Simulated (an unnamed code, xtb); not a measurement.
# C4H13BFN: which of two isomers lies lower

Structure I: `CC(C)[N@H+](C)[BH2-]F`, a singlet. Structure II: `CC[N+](C)(C)[BH2-]F`, a singlet. Both are isolated molecules in the gas phase, relaxed with B3LYP-D3(BJ)/def2-SVP, each in the lowest conformer that the search found.

I (Å):

```xyz
20

C    -2.2810   -0.7404    1.1691
C    -1.5295    0.4166    0.5140
C    -1.3240    1.5936    1.4604
C     0.8375   -0.3856    0.8673
B     0.3421    0.9667   -1.2856
F    -0.7578    1.1654   -2.1289
N    -0.2311   -0.0480   -0.0921
H    -1.7608   -1.1239    2.0615
H    -3.2770   -0.4014    1.4914
H    -2.4290   -1.5774    0.4666
H    -2.1005    0.7658   -0.3577
H    -0.7322    2.3856    0.9824
H    -2.3044    2.0124    1.7313
H    -0.8251    1.2906    2.3946
H    -0.4555   -0.8977   -0.6165
H     1.6682   -0.8378    0.3110
H     1.2037    0.5347    1.3373
H     0.4876   -1.0831    1.6419
H     1.2375    0.2993   -1.7985
H     0.7241    1.9791   -0.7094
```

II (Å):

| atom | x (Å) | y (Å) | z (Å) |
| --- | --- | --- | --- |
| C | -2.0733 | 0.4270 | 2.1183 |
| C | -1.4877 | 0.1181 | 0.7466 |
| C | -0.4692 | -2.0536 | 1.3095 |
| C | 0.8741 | -0.0364 | 1.4307 |
| B | 0.2031 | -0.9103 | -0.8807 |
| F | 1.3662 | -1.6871 | -0.8377 |
| N | -0.2456 | -0.7082 | 0.7317 |
| H | -2.3691 | -0.4811 | 2.6650 |
| H | -1.3821 | 1.0022 | 2.7526 |
| H | -2.9792 | 1.0376 | 1.9865 |
| H | -2.2161 | -0.4202 | 0.1238 |
| H | -1.2402 | 1.0452 | 0.2105 |
| H | -0.6437 | -2.0005 | 2.3943 |
| H | 0.4197 | -2.6617 | 1.1042 |
| H | -1.3323 | -2.5142 | 0.8129 |
| H | 0.6971 | 0.0143 | 2.5153 |
| H | 0.9919 | 0.9750 | 1.0222 |
| H | 1.7892 | -0.6055 | 1.2285 |
| H | 0.3921 | 0.2353 | -1.2758 |
| H | -0.7562 | -1.4896 | -1.3790 |

Energies in hartree; the thermal terms are from GFN2-xTB frequencies at re-optimised GFN2-xTB minima (ideal gas, soft modes damped towards free rotors, one conformer each, 298.15 K, 1 atm) and include the zero-point energy:

```
                              I           II
E, CCSD(T)/def2-SVP  −338.578818  −338.571149
    E, MP2/def2-SVP  −338.465858  −338.457868
  E, MP2/def2-TZVPP  −339.106491  −339.099940
  zero-point energy     0.174341     0.174099
       H(298 K) − E     0.184555     0.184088
       G(298 K) − E     0.141032     0.141324
```

Task: Correct the CCSD(T) difference for the basis set by the MP2 change, then work out ΔE, ΔE₀, ΔH and ΔG for I → II in kJ/mol (1 Eh = 2625.50 kJ/mol) and the equilibrium ratio [II]/[I].

Result: 1. Differences II − I: CCSD(T) +0.007669, MP2 in the small set +0.007990, MP2 in the large set +0.006551 Eh.
2. ΔE = +0.007669 + (+0.006551 − (+0.007990)) = +0.006230 Eh = +16.36 kJ/mol.
3. ΔE₀ = ΔE + ΔZPE = +0.006230 + (−0.000242) Eh = +15.72 kJ/mol.
4. ΔH = ΔE + (−0.000467) Eh = +15.13 kJ/mol.
5. ΔG = ΔE + (+0.000292) Eh = +17.12 kJ/mol, so ΔS = (ΔH − ΔG)/T = −6.7 J/(mol K).
6. kT = 0.9442 mEh, so K = [II]/[I] = exp(−ΔG/kT) = exp(−6.91) ≈ 0.001.

Structure I is favoured at this temperature. An error of 4 kJ/mol in ΔG would change K by a factor of 5. GFN2-xTB gave ΔE the other sign. Mirror images and further conformers aren't counted.

As drawn, II has 1 C–N, 1 C–H in place of 1 C–C, 1 N–H.

Other levels gave ΔE = −3.9 (GFN2-xTB); +13.0 (HF/STO-3G, GFN2-xTB geometries); +21.6 (r2SCAN-D4/def2-SVP, GFN2-xTB geometries); +22.4 (B3LYP-D3(BJ)/def2-SVP); +23.8 (HF/def2-SVP); +21.0 (MP2/def2-SVP); +20.1 (CCSD(T)/def2-SVP) kJ/mol. The correlated steps freeze 7 core orbitals. Programs: unnamed code, xtb 6.7.1.

Wall-clock times with 20 atoms in the input: unnamed code (10 runs), 0.24 to 68 s each. They ran on 4 threads of Arm Neoverse V1. The times give a sense of scale. The hosts were shared, and the unnamed code was a development build.
